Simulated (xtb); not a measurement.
xtb input:

```bash
xtb mol.xyz --gfn 2 --sp --chrg 0 --uhf 2
```
mol.xyz:
```
4

F     -0.84442754    -1.21264784    -0.50851344
As     0.00430976    -0.00973490     0.39902916
F      1.47486281    -0.10210959    -0.50647003
F     -0.64623773     1.35045204    -0.44812347
```

Q: What final total energy does it print?

A: -16.38622 Eh (GFN2-xTB).
